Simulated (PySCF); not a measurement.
H2MgS2, SMILES [SH][Mg][SH]. Heavy atoms are numbered as in [Mg:1]([SH:2])[SH:4]. Hydrogens are named by the atom that carries them.

Coordinates come from a B3LYP-D3(BJ)/def2-TZVP optimisation. One conformer was computed; it need not be the lowest.

The numbers are results of PySCF with PBE/def2-TZVPD, not measurements.

Mulliken values depend strongly on the basis, most of all with diffuse functions as here. Atomic charges (e), one atom of each kind:

| atom | Mulliken | IAO | meta-Löwdin |
|---|---|---|---|
| Mg1 | 0.67 | 1.43 | 1.34 |
| S2 (SH) | -0.53 | -0.82 | -0.77 |
| H on S2 | 0.20 | 0.10 | 0.10 |
